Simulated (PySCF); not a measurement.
Bonds (- single, = double, # triple, : aromatic): Si1-O2, O2-C3, C3-C4, C4-Si5, Si5-C6, C6-C7, C7-O8, O8-C3. Si1 carries H9, H10, H11; C3 carries H12; C4 carries H13, H14; Si5 carries H15, H16; C6 carries H17, H18; C7 carries H19, H20. Stereochemistry as in [SiH3]O[C@@H]1C[SiH2]CCO1. H14, H16, H17, H20 are cis to O2 on the ring; H13, H15, H18, H19 are trans to O2 on the ring.

One computed conformer, relativity neglected, fast rotation and ring inversion assumed for equivalent nuclei, no solvent. GIAO B97-2/pcSseg-1 shieldings; PBE0-D3(BJ)/def2-SVP structure; PySCF 2.14.

δ = σ(ref) − σ, references computed at the same level: ¹³C (183.69 ppm), ¹H (31.38 ppm), ²⁹Si (357.41 ppm) against TMS; H2O for ¹⁷O (331.62 ppm).

```
     atoms  nucleus  count  δ (ppm)
        C7      ¹³C      1     57.5
        C3      ¹³C      1     97.1
H9/H10/H11       ¹H      3        ?
        O2      ¹⁷O      1     69.5
        C4      ¹³C      1     16.7
       Si5     ²⁹Si      1    -49.4
       H16       ¹H      1     4.27
       Si1     ²⁹Si      1    -30.8
       H15       ¹H      1     3.93
       H12       ¹H      1        ?
       H19       ¹H      1     3.76
       H20       ¹H      1     4.00
       H17       ¹H      1        ?
       H14       ¹H      1     1.00
       H18       ¹H      1        ?
        O8      ¹⁷O      1     89.5
       H13       ¹H      1        ?
        C6      ¹³C      1        ?
```

Problem. Complete the table.

Solution. 
- C6: 9.4 ppm, sp3 CH2 bonded to Si; an electropositive neighbour leaves it electron-rich and shielded
- H12: 5.26 ppm, hydrogen on an sp3 carbon bearing two oxygens; its carbon carries O, an electronegative neighbour
- H9/H10/H11: 4.70 ppm, hydrogen on a silicon bonded to O
- H18: 1.07 ppm, hydrogen on an sp3 CH2 bonded to Si
- H13: 0.94 ppm, hydrogen on an sp3 CH2 bonded to Si
- H17: 0.53 ppm, hydrogen on an sp3 CH2 bonded to Si; an electropositive neighbour shields it, as in TMS itself

Shifts are as computed. Against solution values, carbons near 30 ppm lie about +1 ppm off and those near 130 ppm about +2 ppm. Of 1211 compounds with measured shifts, 218 miss one by over three times the rms of a fit or turn the order of signals round; such compounds aren't used in these exercises. Experimental scales use liquid or dissolved standards, which lie at an offset from isolated H2O (liquid H2O: subtract about 36 ppm).

The B97-2/pcSseg-1 NMR shielding run behind this (20 atoms in its input) took 68 s of wall time on one thread of Arm Neoverse N1, with a peak memory of 0.99 GiB. The host was shared with other jobs, which can slow a run.
